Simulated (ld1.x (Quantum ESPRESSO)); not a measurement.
# Ba: ultrasoft pseudisation with PBEsol, non-relativistic reference atom.

ld1.x (Quantum ESPRESSO) 7.5 input, shortened:

```
&input
   title='Ba', zed=56., rel=0, dft='PBESOL', iswitch=3,
   config='[Xe] 5d0 6s2 6p0'
 /
 &inputp
   pseudotype=3, tm=.true., lloc=-1, rcloc=2.95,
   nlcc=.false.,
   which_augfun='PSQ', rmatch_augfun_nc=.true.
 /
6
6S  1  0   2.00   0.00  3.45  4.40  0.0
6S  1  0   0.00   4.30  3.45  4.40  0.0
5P  2  1   6.00   0.00  3.00  4.10  0.0
6P  3  1   0.00   0.00  3.00  4.10  0.0
5D  3  2   0.00   0.00  3.10  3.80  0.0
5D  3  2   0.00   0.70  3.10  3.80  0.0
 &test
   configts(1)='5p6 5d0 6s2 6p0'
 /
```

All-electron outer shells of the reference configuration (PBEsol, non-relativistic, ld1.x):

| shell | level (eV) | outermost node (bohr) | outermost maximum (bohr) |
| --- | --- | --- | --- |
| 5s | -31.42 | 0.83 | 1.53 |
| 5p | -18.95 | 0.87 | 1.69 |
| 6s | -3.15 | 2.05 | 4.32 |
| 5d | -2.61 | 0.99 | 2.37 |
| 6p | -1.34 | 2.38 | 5.40 |

Q: Is a potential produced?

A: No. ld1.x (Quantum ESPRESSO) 7.5 stopped with "run_pseudo: Errors in PS-KS equation": the pseudo-atom solver did not find the valence states with the expected number of nodes, which is the usual sign of a ghost state. Before that it printed "Warning: n=1, l=0 expected 0 nodes, found 1".

The calculation behind this lasted 0.52 s of wall time on one thread (processor not recorded).
